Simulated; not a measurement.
Relaxation of CH₁₀BGeNSi (15 atoms, charge 0, multiplicity 1), to a largest force component of 0.015 eV/Å in at most 40 steps.

Computed with RKS PBE-D4/def2-SVP.

```xyz
15
Properties=species:S:1:pos:R:3:forces:R:3
B -1.063 -1.226 -0.370 0.10 1.42 0.90
C 0.086 -0.392 0.322 -0.80 -0.04 -0.67
Si 1.554 -1.507 0.371 1.04 -0.01 1.16
N 0.520 0.856 -0.393 -0.55 0.49 0.41
Ge -0.796 2.196 -0.054 0.43 0.49 -0.17
H -1.015 -1.522 -1.505 0.26 -0.33 -1.04
H -2.085 -1.384 0.216 -0.53 -0.61 0.40
H -0.148 -0.146 1.369 -0.07 0.10 0.30
H 1.261 -2.717 1.170 -0.14 -0.57 0.14
H 2.001 -1.856 -0.960 0.25 -0.30 -1.03
H 2.679 -0.809 1.084 0.06 0.07 0.00
H 0.482 0.689 -1.406 0.15 -0.05 -0.19
H -0.428 3.534 -0.770 0.11 -0.19 -0.03
H -0.950 2.537 1.460 0.18 -0.31 -0.10
H -2.136 1.707 -0.614 -0.50 -0.15 -0.08
```

Problem. Where does it end, and by what steps?

Solution. The run ended unconverged. After 39 steps the energy has fallen by 1.108 eV; H15 moved furthest, 1.60 Å. Parted: C2–Si3. Joined: B1–Si3.

```json
{"step": "0", "energy less start (eV)": "0.0000", "largest force component (eV/Å)": "1.420", "accepted": "yes"}
{"step": "2", "energy less start (eV)": "-0.3270", "largest force component (eV/Å)": "0.526", "accepted": "yes"}
{"step": "4", "energy less start (eV)": "-0.4657", "largest force component (eV/Å)": "0.255", "accepted": "yes"}
{"step": "6", "energy less start (eV)": "-0.5527", "largest force component (eV/Å)": "0.181", "accepted": "yes"}
{"step": "8", "energy less start (eV)": "-0.5819", "largest force component (eV/Å)": "0.259", "accepted": "yes"}
{"step": "10", "energy less start (eV)": "-0.6123", "largest force component (eV/Å)": "0.310", "accepted": "yes"}
{"step": "12", "energy less start (eV)": "-0.6519", "largest force component (eV/Å)": "0.482", "accepted": "yes"}
{"step": "14", "energy less start (eV)": "-0.7336", "largest force component (eV/Å)": "0.633", "accepted": "yes"}
{"step": "16", "energy less start (eV)": "-0.9128", "largest force component (eV/Å)": "0.754", "accepted": "yes"}
{"step": "18", "energy less start (eV)": "-1.0193", "largest force component (eV/Å)": "0.793", "accepted": "yes"}
{"step": "20", "energy less start (eV)": "-1.0708", "largest force component (eV/Å)": "0.371", "accepted": "yes"}
{"step": "22", "energy less start (eV)": "-1.0921", "largest force component (eV/Å)": "0.115", "accepted": "yes"}
{"step": "24", "energy less start (eV)": "-1.1000", "largest force component (eV/Å)": "0.109", "accepted": "yes"}
{"step": "26", "energy less start (eV)": "-1.1022", "largest force component (eV/Å)": "0.037", "accepted": "yes"}
{"step": "28", "energy less start (eV)": "-1.1025", "largest force component (eV/Å)": "0.017", "accepted": "yes"}
{"step": "30", "energy less start (eV)": "-1.1026", "largest force component (eV/Å)": "0.017", "accepted": "yes"}
{"step": "32", "energy less start (eV)": "-1.1032", "largest force component (eV/Å)": "0.052", "accepted": "yes"}
{"step": "34", "energy less start (eV)": "-1.1042", "largest force component (eV/Å)": "0.079", "accepted": "yes"}
{"step": "36", "energy less start (eV)": "-1.1055", "largest force component (eV/Å)": "0.097", "accepted": "yes"}
{"step": "38", "energy less start (eV)": "-1.1084", "largest force component (eV/Å)": "0.021", "accepted": "yes"}
{"step": "39", "energy less start (eV)": "-1.1074", "largest force component (eV/Å)": "0.191", "accepted": "no"}
```

```xyz
15
Properties=species:S:1:pos:R:3
B -0.567 -1.678 -0.211
C -0.738 -0.210 0.167
Si 1.397 -1.771 0.429
N -0.641 0.844 -0.657
Ge -0.584 2.669 -0.170
H -0.534 -1.942 -1.412
H -1.070 -2.477 0.575
H -0.874 0.086 1.229
H 1.900 -3.181 0.243
H 2.314 -0.852 -0.349
H 1.593 -1.420 1.886
H -0.535 0.597 -1.650
H 0.448 3.341 -1.106
H -0.155 2.673 1.314
H -1.992 3.282 -0.368
```

Time of the run: 96 s on 2 threads of Intel(R) Xeon(R) Platinum 8488C (Sapphire Rapids), with other jobs on the host, peak memory 0.23 GiB.
